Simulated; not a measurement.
CH9NSSi2, SMILES `NC[SiH]([SiH3])S` at its PBE0-D4/def2-TZVP geometry, where that method's forces vanish. The species carries charge 0 and has multiplicity 1.

```xyz
14

N     0.4617   -2.0867   -1.2397
C     0.0022   -0.7104   -1.1653
Si    0.6183    0.0923    0.4233
Si   -0.2531    2.2459    0.7049
S     0.0727   -1.1117    2.1243
H     0.1654   -2.6064   -0.4224
H     0.0927   -2.5583   -2.0555
H     0.4353   -0.1348   -1.9927
H    -1.0906   -0.5752   -1.2322
H     2.1036    0.0904    0.4628
H    -1.7213    2.1493    0.9393
H     0.3734    2.9059    1.8799
H    -0.0286    3.0905   -0.5012
H    -1.2317   -0.7907    2.0744
```

Task: What forces (eV/Å) does ωB97M-V/def2-TZVPP give on these atoms in the Gaussian-basis code of the program? (Estimate.)

Result: Computed: 
```
N1   0.037 -0.259 -0.007
C2  -0.102  0.350  0.009
Si3  0.123  0.058 -0.045
Si4 -0.036  0.088  0.009
S5  -0.091  0.005  0.015
H6   0.009  0.001 -0.051
H7   0.020  0.010  0.051
H8  -0.039 -0.044  0.056
H9   0.090 -0.026 -0.001
H10 -0.156  0.005 -0.013
H11  0.158  0.003 -0.024
H12 -0.067 -0.078 -0.130
H13 -0.023 -0.097  0.133
H14  0.078 -0.015 -0.002
```

Wall-clock times of runs on this molecule (14 atoms): PBE0-D4/def2-TZVPP single point, 3 s; wB97M-V/def2-TZVPP single point, 7 s; PBE0-D4/def2-TZVP relaxation, 36 s. They ran on one NVIDIA H100 GPU, with 2 threads of AMD EPYC 7R13. The hosts and some GPUs were shared, so the times are rough. The program was a development build.
